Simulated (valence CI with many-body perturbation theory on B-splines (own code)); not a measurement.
# Mt V: calculated level list

Level of theory: relativistic CI+MBPT: five valence electrons over a frozen Dirac-Fock core [Rn] 5f14, a basis of 7 s, 7 p, 8 d, 6 f, 4 g, 1 h functions for each j, with the one-electron correlation potential Σ1 (screened to all orders), the two-electron term Σ2, the three-electron term Σ3, Breit, model QED; selected single and double excitations, second order for the rest (own B-spline code, finite nucleus).

No measured spectrum was set against this ion. As an estimate, terms of the open shell hold to 2 to 4 % of their energy, and close levels can change places; different configurations can be misplaced against each other by 1,000 to 8,000 cm⁻¹. Among the levels kept, up to 2000 cm⁻¹ of a level comes from second order outside the variational space, and about a tenth of that is noise between levels of different J, which matters for small intervals.

Levels 46 to 90 of 210, with energies above the lowest level, (6d3/2^4 6d5/2) J=5/2. "Leading %" is the weight of the configuration and term that name the level; weights of strongly mixed levels are sums over their largest components and can fall short. In the jj column 3d3/2^4 stands for four electrons in 3d with j = 3/2. Lifetimes count E1, E2, E3, M1 and M2 decay at the calculated energies, and are blank where another channel may lead or the interval is too uncertain; long ones can be off by a factor of two.

```csv
No.,Configuration,Term,J,E (cm⁻¹),Leading %,Lifetime,Leading jj,g
46,6d⁴7s,⁴D,7/2,62750,31,3.31 ms,6d3/2^2 6d5/2^2 7s (54 %),1.182
47,6d³7s²,⁴F,3/2,63076,22,,6d3/2^3 7s^2 (40 %),0.856
48,6d⁴7s,²G,9/2,64256,26,,6d3/2^2 6d5/2^2 7s (59 %),1.098
49,6d⁵,²G,9/2,64434,21,,6d3/2^2 6d5/2^2 7s (30 %),1.108
50,6d⁴7s,²I,11/2,65080,36,11.2 ms,6d3/2^2 6d5/2^2 7s (69 %),1.037
51,6d⁴7s,⁴F,5/2,65896,27,3.18 ms,6d3/2^2 6d5/2^2 7s (41 %),1.188
52,6d⁵,²D,3/2,65908,27,3.28 ms,6d3/2^2 6d5/2^2 7s (28 %),0.995
53,6d⁵,²D,5/2,68184,17,2.67 ms,6d3/2^2 6d5/2^2 7s (48 %),1.110
54,6d⁴7s,⁴D,1/2,69818,61,2.90 ms,6d3/2^2 6d5/2^2 7s (75 %),0.277
55,6d⁵,²P,3/2,70310,36,3.57 ms,6d3/2^2 6d5/2^3 (38 %),1.025
56,6d⁴7s,⁴G,7/2,70354,28,,6d3/2^2 6d5/2^2 7s (58 %),1.038
57,6d⁵,²G,7/2,71928,28,,6d3/2 6d5/2^3 7s (48 %),1.067
58,6d⁴7s,⁴F,9/2,73049,43,,6d3/2^2 6d5/2^2 7s (62 %),1.193
59,6d⁵,²D,5/2,73104,18,,6d3/2^2 6d5/2^2 7s (21 %),1.142
60,6d⁵,²H,11/2,73494,41,3.19 ms,6d3/2 6d5/2^4 (67 %),1.046
61,6d⁴7s,⁴F,3/2,73570,15,3.28 ms,6d3/2^2 6d5/2^2 7s (42 %),0.999
62,6d⁴7s,²H,9/2,74648,22,,6d3/2 6d5/2^3 7s (42 %),1.125
63,6d⁴7s,⁴P,5/2,74836,29,,6d3/2^2 6d5/2^2 7s (47 %),1.253
64,6d⁵,⁴F,7/2,74986,21,2.53 ms,6d3/2 6d5/2^4 (45 %),1.186
65,6d⁴7s,²D,3/2,77366,20,4.62 ms,6d3/2^2 6d5/2^2 7s (37 %),0.919
66,6d⁵,²D,5/2,78600,24,2.71 ms,6d3/2^2 6d5/2^2 7s (33 %),1.156
67,6d⁴7s,⁴G,11/2,79986,59,4.81 ms,6d3/2 6d5/2^3 7s (92 %),1.199
68,6d⁴7p,⁴D°,1/2,80014,32,1.95 ns,6d3/2^4 7p1/2 (87 %),0.791
69,6d³7s²,⁴F,5/2,80964,42,2.91 ms,6d3/2^2 6d5/2 7s^2 (46 %),1.170
70,6d⁴7s,⁴D,7/2,81457,21,4.07 ms,6d3/2^2 6d5/2^2 7s (40 %),1.118
71,6d⁵,²P,1/2,81609,54,,6d3/2 6d5/2^4 (31 %),1.017
72,6d⁴7s,⁴F,3/2,81660,20,3.37 ms,6d3/2^2 6d5/2^2 7s (34 %),1.097
73,6d⁴7s,⁴D,1/2,82461,18,,6d3/2 6d5/2^3 7s (58 %),1.113
74,6d⁴7s,²I,13/2,82798,66,4.71 ms,6d3/2 6d5/2^3 7s (90 %),1.127
75,6d⁵,²G,7/2,83686,16,4.03 ms,6d3/2^2 6d5/2 7s^2 (31 %),1.068
76,6d⁴7s,²F,5/2,84905,26,,6d3/2 6d5/2^3 7s (41 %),1.105
77,6d⁵,²G,9/2,85129,40,,6d3/2^2 6d5/2^2 7s (23 %),1.136
78,6d³7s²,⁴P,1/2,85347,22,1.85 ms,6d3/2 6d5/2^3 7s (30 %),1.582
79,6d⁴7s,⁴P,5/2,86020,19,,6d3/2 6d5/2^3 7s (54 %),1.166
80,6d⁴7s,⁴D,7/2,86519,35,1.94 ms,6d3/2 6d5/2^3 7s (77 %),1.139
81,6d⁴7s,⁴F,9/2,87033,30,,6d3/2^2 6d5/2 7s^2 (34 %),1.154
82,6d⁴7s,⁴F,3/2,87573,14,1.31 ms,6d3/2 6d5/2^3 7s (45 %),1.025
83,6d⁴7s,²H,11/2,90235,59,3.39 ms,6d3/2 6d5/2^3 7s (92 %),1.043
84,6d⁴7s,⁴P,3/2,91300,32,1.55 ms,6d3/2 6d5/2^3 7s (73 %),1.225
85,6d³7s²,⁴F,7/2,92020,32,,6d3/2^2 6d5/2^2 7s (35 %),1.116
86,6d⁵,²D,5/2,92302,29,1.92 ms,6d3/2 6d5/2^3 7s (27 %),1.099
87,6d⁴7p,⁴P°,1/2,93695,34,1.65 ns,6d3/2^3 6d5/2 7p1/2 (90 %),1.578
88,6d⁴7s,⁴F,7/2,93929,22,,6d3/2 6d5/2^3 7s (69 %),1.137
89,6d⁴7s,⁴P,5/2,94362,19,1.94 ms,6d3/2 6d5/2^3 7s (45 %),1.208
90,6d⁴7s,²G,9/2,94959,37,2.46 ms,6d3/2 6d5/2^3 7s (54 %),1.097
```

Where two levels of one J and parity lie close, their mixing, g and order are uncertain.

Time and hardware: the calculation behind this needed 15 min of wall time on one thread of Arm Neoverse V1. The host was shared, so the time is rough.
